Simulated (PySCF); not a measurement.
Question: Give a PBE0-D3(BJ)/def2-SVP geometry of InChI=1S/C8H14O2/c1-7-4-2-3-5-8(7)10-6-9/h6-8H,2-5H2,1H3/t7-,8+/m1/s1.

Answer: 
```xyz
24
C8H14O2 angstrom
C      1.374    2.084    0.140
C      0.179    1.235   -0.266
C     -0.921    1.228    0.796
C     -2.116    0.376    0.379
C     -1.690   -1.047    0.035
C     -0.600   -1.052   -1.030
C      0.588   -0.190   -0.628
O      1.219   -0.757    0.540
C      2.138   -1.695    0.347
O      2.499   -2.125   -0.712
H      1.839    1.686    1.055
H      2.142    2.100   -0.649
H      1.071    3.123    0.338
H     -0.249    1.656   -1.195
H     -1.238    2.263    1.003
H     -0.498    0.836    1.737
H     -2.875    0.368    1.178
H     -2.599    0.834   -0.503
H     -2.553   -1.641   -0.305
H     -1.307   -1.543    0.944
H     -0.997   -0.649   -1.978
H     -0.248   -2.072   -1.248
H      1.336   -0.184   -1.436
H      2.533   -2.027    1.331
```

Orientation and origin are arbitrary. Atoms count from 1 in this order. The C–O distances run from 1.198 Å (C9=O10, drawn double) to 1.443 Å (C7–O8, drawn single), a spread of 0.245 Å. The 6-membered ring C2–C3–C4–C5–C6–C7 has internal angles of 110.7° to 112.5° (sum 670°, against 720° for a flat polygon); it is puckered, 0.23 Å rms from its mean plane, widest ring torsion 55°. Of the pairs four or more bonds apart, O10···H23 is among the closest relative to their van der Waals radii: 2.38 Å, 87 % of the sum of Bondi's values.

Bonds between heavy atoms (Å): C1–C2 1.521, C2–C3 1.530, C3–C4 1.525, C4–C5 1.525, C5–C6 1.524, C6–C7 1.522, C7–O8 1.443, O8–C9 1.328, C9=O10 1.198, C2–C7 1.526.

Method: PBE0-D3(BJ)/def2-SVP geometry optimisation, gas phase (PySCF 2.14.0).

Point group: C1 (no symmetry element, even within 0.4 Å). No frequency check. The numbers are those of one conformer (C6–C7–O8–C9 86°, C7–O8–C9–O10 0°, C1–C2–C3–C4 180°, C2–C3–C4–C5 55°, C3–C4–C5–C6 -55°, C4–C5–C6–C7 54°).

Time and hardware: the PBE0-D3(BJ)/def2-SVP geometry optimisation behind this (24 atoms in its input) took 3.8 min of wall time on one thread (processor not recorded).
